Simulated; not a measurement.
All-electron atom: Sc VI in [Ne] 3s2 3p3 3d1 (not the ground configuration). Method: Dirac Kohn-Sham, PBE, spin-unpolarised, spherical densities, finite nucleus; open shells are shared between the two j in proportion to 2j + 1; Fermi nuclear charge, rms radius 3.5459 fm; computed with a radial shooting solver on a logarithmic mesh with Libxc functionals.

Unscreened Slater integrals over Kohn-Sham orbitals (cm^-1). Large and small components are both included.

F0(3d5/2,3d5/2): 177410
F2(3d5/2,3d5/2): 87585
F4(3d5/2,3d5/2): 55719
F0(3d5/2,3d3/2): 177520
F2(3d5/2,3d3/2): 87624
G2(3d5/2,3d3/2): 87579
G4(3d5/2,3d3/2): 55714
F0(3d5/2,3p3/2): 181650
F2(3d5/2,3p3/2): 89904
G1(3d5/2,3p3/2): 110160
G3(3d5/2,3p3/2): 68624
F0(3d5/2,3p1/2): 182120
G3(3d5/2,3p1/2): 68829
F0(3d3/2,3d3/2): 177630
F2(3d3/2,3d3/2): 87662
F0(3d3/2,3p3/2): 181760
F2(3d3/2,3p3/2): 89936
G1(3d3/2,3p3/2): 110160
G3(3d3/2,3p3/2): 68624
F0(3d3/2,3p1/2): 182240
G1(3d3/2,3p1/2): 110650
F0(3p3/2,3p3/2): 187510
F2(3p3/2,3p3/2): 95433
F0(3p3/2,3p1/2): 188010
G2(3p3/2,3p1/2): 95634
F0(3p1/2,3p1/2): 188510

The run behind this took 0.06 s (wall time) on one thread (processor not recorded).
